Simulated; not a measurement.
Stretching the Si1–H2 bond in HISi (SMILES [SiH]I) (multiplicity 1 held, fragments rigid). Energies count from the point at 1.522 Å.
Geometry at that point (charge 0, multiplicity 1):
```xyz
3

Si    -1.12141    -0.93268     1.27809
H     -2.09418    -1.38630     0.19834
I      0.33574     0.27253    -0.34135
```

R- and RO- levels are restricted; in cc, def2 and unpolarised 6-31G sets they are followed outwards from rest. U- levels take the lowest unrestricted solution at each point, which mixes spins at long bonds. Active spaces are followed from a long bond inwards. Curves can end on different states.

Cores are frozen in the correlated methods. Filled d and f shells under p-block atoms count as core.

Programs: an electronic-structure code (Gaussian basis) for Hartree–Fock, density functionals and correlated methods. Values without a source in brackets are computed. In def2 rows elements past Kr take small-core potentials, without spin–orbit coupling.

```tsv
level	energy at R = 4.872 Å (kJ/mol)
R-HF/def2-SVP	625.5
U-HF/def2-SVP	231.0
U-MP2/def2-SVP	274.9
U-SCS-MP2/def2-SVP	…
U-CCSD/def2-SVP	297.4
R-CCSD(T)/def2-SVP	240.1
U-CCSD(T)/def2-SVP	298.4
CASSCF(2,2)/def2-SVP	275.8
FIC-MRCISD+Q on CASSCF(2,2)/def2-SVP	297.9
```

The R-CCSD(T) value lies far below the U-CCSD(T) and FIC-MRCISD+Q ones because coupled cluster on a closed-shell reference breaks down at so long a bond: it is a failure of the method, not the bond's true energy.

### Question
Fill in the missing entries.

### Answer

- U-SCS-MP2/def2-SVP, energy at R = 4.872 Å (kJ/mol): 282.2

Doubts at one or more of the structures used: a restricted determinant that unrestricted orbitals would lower (R-HF/def2-SVP, R-CCSD(T)/def2-SVP); a spin-contaminated determinant (U-HF/def2-SVP, U-MP2/def2-SVP, U-SCS-MP2/def2-SVP, U-CCSD/def2-SVP, U-CCSD(T)/def2-SVP); T1 above 0.05 (U-CCSD/def2-SVP, R-CCSD(T)/def2-SVP, U-CCSD(T)/def2-SVP); other coupled-cluster roots lie near (R-CCSD(T)/def2-SVP).

The program is a code for electronic structure.
